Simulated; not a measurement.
Values are calculated unless marked as measured or tabulated.
Species: Rn+. Configuration: [Hg] 6p4 7s1 (not the ground configuration). Code: a radial shooting solver on a logarithmic mesh with Libxc functionals. Model: scalar-relativistic Kohn-Sham, LDA (Slater exchange, Perdew-Wang correlation), spin-polarised, spherical densities, finite nucleus; open shells are filled with parallel spins first (spin-orbit coupling, left out, can overturn this in heavy ions); Fermi nuclear charge, rms radius 5.6915 fm.

Normalised radial functions P(r) = r R(r), r in bohr:

```
   r/bohr * 6s up (the largest magnitude, 0.879, reaches the edge; | marks zero)
0.0005824                             |*
0.0006835                             |*
0.0008021                             |*
0.0009413                             |*
 0.001105                             | *
 0.001307                             | *
 0.001533                             | *
 0.001799                             | *
 0.002112                             | *
 0.002478                             | *
 0.002908                             |  *
 0.003413                             |  *
 0.004005                             |  *
   0.0047                             |  *
 0.005559                             |  *
 0.006524                             |  *
 0.007656                             |  *
 0.008984                             |  *
  0.01054                             | *
  0.01237                             | *
  0.01452                             |*
  0.01704                             *
  0.01999                            *|
  0.02365                           * |
  0.02776                          *  |
  0.03257                         *   |
  0.03822                        *    |
  0.04486                        *    |
  0.05264                         *   |
  0.06177                           * |
  0.07249                             |*
  0.08507                             |  *
   0.1006                             |     *
   0.1181                             |      *
   0.1386                             |     *
   0.1626                             |  *
   0.1908                           * |
    0.224                      *      |
   0.2628                    *        |
   0.3084                    *        |
   0.3619                        *    |
   0.4282                             |  *
   0.5024                             |         *
   0.5896                             |             *
   0.6919                             |            *
    0.812                             |      *
   0.9529                         *   |
    1.118               *             |
    1.312      *                      |
     1.54  *                          |
    1.822   *                         |
    2.138       *                     |
    2.509             *               |
    2.944                   *         |
    3.455                        *    |
    4.054                          *  |
    4.758                            *|
    5.583                             *
    6.552                             *
     7.75                             *
    9.095                             *
    10.67                             *
    12.53                             *
     14.7                             *
```

6s up: eigenvalue -35.076 eV, 5 radial nodes at r = 0.0173, 0.0702, 0.181, 0.403, 0.904 bohr, <r> = 1.81 bohr, 90 % of the charge inside 2.60 bohr.

The run behind this took 0.41 s (wall time) on one thread (processor not recorded).
